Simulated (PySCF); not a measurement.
A PySCF script (with the pyscf-properties extension) for the NMR shieldings of SMILES F[CH2][GeH2][C](C)=O, C3H7FGeO, on a GFN2-xTB geometry:

```python
import basis_set_exchange as bse
import numpy as np
from pyscf import gto, dft
from pyscf.prop import nmr

atoms = """
C     2.000390    0.185084   -0.072874
C     0.992945   -0.640691    0.654702
O     1.155016   -1.116368    1.745700
Ge   -0.785669   -0.878170   -0.276827
C    -1.862390    0.774727    0.045597
F    -1.122984    1.848318   -0.412942
H     2.244287   -0.312570   -1.011411
H     2.901428    0.333522    0.518065
H     1.546121    1.145704   -0.317354
H    -1.549625   -2.048815    0.274834
H    -0.661055   -1.027539   -1.775029
H    -2.809947    0.784842   -0.496722
H    -2.052906    0.952443    1.106535
"""
names = dict.fromkeys(["C", "O", "Ge", "F", "H"], "pcSseg-1")
basis = {el: gto.basis.parse(bse.get_basis(n, elements=[el], fmt="nwchem")) for el, n in names.items()}
mol = gto.M(atom=atoms, basis=basis, charge=0, verbose=0)
mf = dft.RKS(mol, xc="PBE0")
mf.grids.level = 2
mf.grids.alignment = dft.numint.BLKSIZE   # the property module wants whole blocks of grid points
mf.conv_tol = 1e-9
mf.kernel()

calc = nmr.RKS(mf)   # GIAO
C = mf.mo_coeff
Co = C[:, mf.mo_occ > 0]
resp = mf.gen_response(singlet=True, hermi=2)
def vind(x):   # induced exchange potential for any number of trial vectors
    d = np.einsum("pi,xij,qj->xpq", C, 2 * x.reshape(-1, C.shape[1], Co.shape[1]), Co, optimize=True)
    return np.einsum("xpq,pi,qj->xij", resp(d - d.transpose(0, 2, 1)), C, Co, optimize=True).ravel()
mo1, _ = nmr.rhf.solve_mo1(calc, with_cphf=vind)
sigma = calc.kernel(mo1)
for i, s in enumerate(sigma):   # ppm
    print("%2d %-2s %9.2f" % (i, mol.atom_pure_symbol(i), np.trace(s) / 3))
```

Task: Give the expected output.

Result: 
```
 0 C     142.63
 1 C     -45.54
 2 O    -473.52
 3 Ge   1544.87
 4 C     104.91
 5 F     465.15
 6 H      29.01
 7 H      29.39
 8 H      28.90
 9 H      27.88
10 H      27.04
11 H      26.34
12 H      26.35
```

These numbers come from an equivalent density-fitted implementation of the same equations, which agrees with the script to about 0.01 ppm for H and up to a few tenths of a ppm for heavy atoms, so last digits may differ.

Relativistic effects, spin–orbit coupling among them, are left out; they matter for Ge and for the light atoms bonded to it.

Size and cost of the density-fitted run: 161 basis functions, 20 s wall time on 1 thread of an Arm Neoverse V1, shared host.
